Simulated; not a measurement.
Reactions of CH$_{6}$F$_{2}$GeSi, SMILES `F[CH](F)[GeH2][SiH3]`.

Computed with an electronic-structure code on PBE0-D4/def2-TZVP structures; ΔE is electronic, products minus reactants. CCSD(T)/CBS adds triple-zeta CCSD(T) − MP2 to the extrapolated MP2 energy (def2 sets, frozen cores). This one scheme is used for every species. Double bonds are as drawn, so ΔE can hold a change between cis and trans. Functionals use def2-TZVPP. For Ge, Mg outer-core shells are correlated without core-valence functions, which leaves a few kJ/mol of doubt a bond. Scalar relativity is left out up to krypton. One conformer a species, not always the lowest.

```csv
reaction,PBE-D4 (eV),r2SCAN-D4 (eV)
`F[CH](F)[GeH2][SiH3]` → `FC(F)[SiH3]` + `[GeH2]`,1.97,2.08
`F[CH](F)[GeH2][SiH3]` + `CCSS` → `CCSS[SiH3]` + `F[CH](F)[GeH3]`,-0.33,-0.37
`F[CH](F)[GeH2][SiH3]` + H₂ → `F[CH](F)[GeH3]` + SiH₄,0.11,0.05
`F[CH](F)[GeH2][SiH3]` + H₂S → `[SiH3][GeH2][SH]` + `FCF`,-0.80,-0.82
`F[CH](F)[GeH2][SiH3]` → `[CH3][GeH]([F])[SiH2]F`,-3.28,-3.46
`F[CH](F)[GeH2][SiH3]` + CH₃NH₂ → `C[NH][GeH2][SiH3]` + `FCF`,-0.26,-0.29
`F[CH](F)[GeH2][SiH3]` → `[CH3][Ge]([F])([F])[SiH3]`,-2.99,-3.14
`F[CH](F)[GeH2][SiH3]` + `C[O][Mg][NH2]` → `[NH2][Mg][O][SiH3]` + `[CH3][GeH2][CH](F)F`,-1.73,-1.93
`F[CH](F)[GeH2][SiH3]` → `F[CH](F)[GeH3]` + `[SiH2]`,2.77,2.89
`F[CH](F)[GeH2][SiH3]` + `C/C(Cl)=C/F` → `C/C(Cl)=C(\F)[SiH3]` + `F[CH](F)[GeH3]`,0.31,0.27
```

(1) Give the CCSD(T)/CBS values in the same order. (An estimate is asked.)

Largest T1 diagnostic: 0.014, for `[SiH2]`.

## Answers

(1) The program gave: 1.91, -0.40, 0.01, -0.84, -3.62, -0.34, -3.24, -2.05, 2.66, 0.24 eV.

Wall times of runs on species here (2 to 13 atoms): PBE-D4/def2-TZVPP single point (21 runs), 0.1 to 12 s each on 2 to 4 threads, plus one NVIDIA H100 GPU for one of the runs; PBE0-D4/def2-TZVP vibrational analysis (14 runs), 0.15 s to 9.5 min each on 2 to 4 threads. They ran on various AMD EPYC, Arm Neoverse and Intel Xeon processors (where recorded). Some hosts and some GPUs were shared, so the times are rough. The program was a development build.
